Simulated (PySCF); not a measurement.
B(H)(Me)2(SH2) (C2H9BS), SMILES B(C)C.S (of its parts, which are bonded in the computed structure), neutral, multiplicity 1. Atoms are numbered in the order given.

```xyz
13

B      0.6681     0.3568    -0.2090
H      1.6531    -0.3192    -0.5288
C      0.8002     1.1031     1.2127
H      1.5281     1.9344     1.0833
H      1.1948     0.4735     2.0378
H     -0.1456     1.5750     1.5609
C     -0.0411     1.1583    -1.4075
H      0.6173     2.0086    -1.6937
H     -1.0182     1.6081    -1.1212
H     -0.1963     0.5638    -2.3336
S     -0.5549    -1.2961     0.2400
H     -1.7873    -0.7182     0.3835
H     -0.8623    -1.7399    -1.0140
```
Charge 0, spin multiplicity 1.

Geometry: PBE-D3(BJ)/def2-SVP. The structure was generated by enumeration; whether it is a known compound was not checked.

All values below come from PBE-D3(BJ)/def2-SVP (PySCF).

Frequencies are harmonic and unscaled.

Q: List the normal modes with their intensities. (An estimate is asked for; the answer gives what the named calculation found.)

A: 
```
mode  ν (cm⁻¹)  IR (km/mol)  Raman (Å⁴/amu)  depolarisation  moving atoms (share of kinetic energy)
----  --------  -----------  --------------  --------------  --------------------------------------
1          160         12.8             1.0            0.75                          H 76 %, C 15 %
2          195          4.7             0.6            0.68                  H 54 %, S 24 %, C 18 %
3          207          1.9             0.4            0.74                          H 83 %, S 10 %
4          209          2.0             1.5            0.49                  H 57 %, C 25 %, S 12 %
5          230          0.5             1.2            0.69                  H 66 %, S 16 %, C 11 %
6          291         11.7             2.4            0.62                          H 47 %, B 45 %
7          301          1.6             1.0            0.59                  H 45 %, C 32 %, B 22 %
8          531          4.8             8.5            0.75                           H 86 %, B 9 %
9          541          2.6            23.2            0.59                                  H 90 %
10         736          0.3             0.8            0.33                          H 86 %, C 13 %
11         741          6.1             6.3            0.19                  H 47 %, C 41 %, B 11 %
12         753          1.8             1.6            0.64                          H 71 %, C 25 %
13         859         10.2             6.4            0.73                   H 71 %, C 19 %, B 9 %
14         954          2.9             7.1            0.74                  H 66 %, C 19 %, B 14 %
15         995         57.9             2.3            0.44                  H 47 %, B 35 %, C 18 %
16        1005        107.4             8.1            0.66                  H 76 %, B 13 %, C 10 %
17        1116         36.2             8.7            0.63                          H 55 %, B 40 %
18        1147          6.6            18.6            0.67                                  H 91 %
19        1266          8.7             4.1            0.51                          H 77 %, C 22 %
20        1268         41.9             4.1            0.73                          H 65 %, C 27 %
21        1390          0.7            28.1            0.75                                  H 95 %
22        1392          1.1             2.4            0.73                                  H 96 %
23        1403          6.0            28.7            0.75                                  H 96 %
24        1408          1.3             3.2            0.68                                  H 96 %
25        2384        133.9           184.2            0.22                           H 92 %, B 8 %
26        2563          7.6           176.3            0.13                                  H 97 %
27        2601          0.7           148.9            0.46                                  H 97 %
28        2939         21.4            91.6            0.01                                  H 97 %
29        2945         19.9           209.3            0.00                                  H 97 %
30        3018         11.2            40.8            0.69                           H 91 %, C 9 %
31        3023         40.2           138.0            0.64                           H 91 %, C 9 %
32        3028         29.5            90.4            0.75                           H 91 %, C 9 %
33        3038         24.2            98.7            0.75                           H 91 %, C 9 %
```
